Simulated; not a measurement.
`FCO[SiH2]BCl` + `CS[SiH3]` → `CSBCl` + `FCO[SiH2][SiH3]`  (redistribution)

Computed with an electronic-structure code on PBE0-D4/def2-TZVP structures; ΔE is electronic, products minus reactants. CCSD(T)/CBS is the MP2 limit (def2-TZVPP, def2-QZVPP) plus CCSD(T) − MP2 in def2-TZVPP, frozen cores. DFT in def2-TZVPP. B3LYP here is the variant with VWN-RPA as its local correlation; programs differ in this. Each species was taken in one conformer, which may not be the lowest.

Task: Is it downhill or uphill in electronic energy at CCSD(T)/CBS, and by how much? (Estimate.)

Result: The calculation gave: Downhill: ΔE = -49.9 kJ/mol.

Task: What do these levels give: PBE-D4, PBE0-D4, PBE, PBE0, B3LYP, CCSD/def2-TZVPP? (Estimate.)

Result: the program gave: PBE-D4 -62.9, PBE0-D4 -58.5, PBE -62.5, PBE0 -58.0, B3LYP -52.8, CCSD/def2-TZVPP -49.4 kJ/mol.

Largest T1 diagnostic among the species: 0.013.

In def2-TZVPP, CCSD(T) changes the Hartree–Fock value by −16.1 kJ/mol (the triples alone add −3.2 kJ/mol) and MP2 changes it by −16.0 kJ/mol. From PBE to PBE0 (25 % exact exchange), in def2-TZVPP and without D4, ΔE moves by +4.4 kJ/mol.

Wall times of runs on species here (8 to 12 atoms): PBE-D4/def2-TZVPP single point (4 runs), 1.1 to 2.9 s each; CCSD(T)/def2-TZVPP single point (4 runs), 16 s to 3.6 min each. They ran on 2 to 4 threads of various Arm Neoverse and Intel Xeon processors (where recorded). Some hosts were shared, and the program was a development build.
